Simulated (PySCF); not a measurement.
**Solvent effects on NMR parameters**

Structure with atom numbers: `[CH3:1][NH2+:2][C@H:3]1[CH2:4][C@@H:5]([C:6]([F:7])([F:8])[F:9])[CH2:10]1`; H(Xn) means a hydrogen on atom n. Ha(C4), Ha(C10) are cis to N2 on the ring; Hb(C4), Hb(C10) are trans to N2 on the ring.

GIAO PBE0/pcSseg-1 in PySCF on one PBE0-D3(BJ)/def2-SVP conformer, non-relativistic, equivalent nuclei averaged. Solvents enter as an IEF-PCM continuum (chloroform with ε = 4.7, dichloromethane with ε = 8.9) around the gas-phase geometry. Shifts are referred to TMS, CFCl3 computed in the same medium.

In chloroform, δ in ppm: C6 134.2, C3 58.2, C5 37.4, C1 33.7, C4/C10 26.6, F7/F8/F9 -86.0, H(N2) 5.29, H(C3) 3.60, Hb(C4)/Hb(C10) 3.12, H(C5) 3.04, H(C1) 2.94, Ha(C4)/Ha(C10) 2.28. Dipole moment 9.78 D.

Problem. How does each δ change in the more polar medium?

Solution. 
```csv
atoms,environment,"Δδ, dichloromethane"
C6,CF3 carbon,+0.3
C3,sp3 CH bonded to N,+0.1
C5,sp3 CH in a ring,+0.2
C1,methyl carbon bonded to N,+0.1
C4/C10,sp3 CH2 in a ring,+0.1
F7/F8/F9,fluorine of a CF3 group,+0.1
H(N2),hydrogen on an ammonium nitrogen,+0.06
H(C3),hydrogen on an sp3 CH bonded to N,+0.03
Hb(C4)/Hb(C10),hydrogen on an sp3 CH2 in a ring,-0.02
H(C5),hydrogen on an sp3 CH in a ring,-0.03
H(C1),hydrogen on a methyl carbon bonded to N,-0.02
Ha(C4)/Ha(C10),hydrogen on an sp3 CH2 in a ring,+0.02
```

Changes are relative to chloroform. The dipole moment becomes 9.94 D in dichloromethane.

Problem. Which nuclei move most (in ppm), and what does the model miss?

Solution. C6 (CF3 carbon, +0.3 ppm) in dichloromethane. A continuum only polarises the solute; specific hydrogen bonds, the anisotropy of aromatic solvents and changes of geometry or conformer are outside it, as are counter-ions.

Time and hardware: of two timed runs behind this (PBE0/pcSseg-1 NMR shielding; inputs of 21 atoms), the shorter took 52 s of wall time and the longer 60 s, on one thread of Intel Xeon Platinum 8488C. The hosts were shared with other jobs.
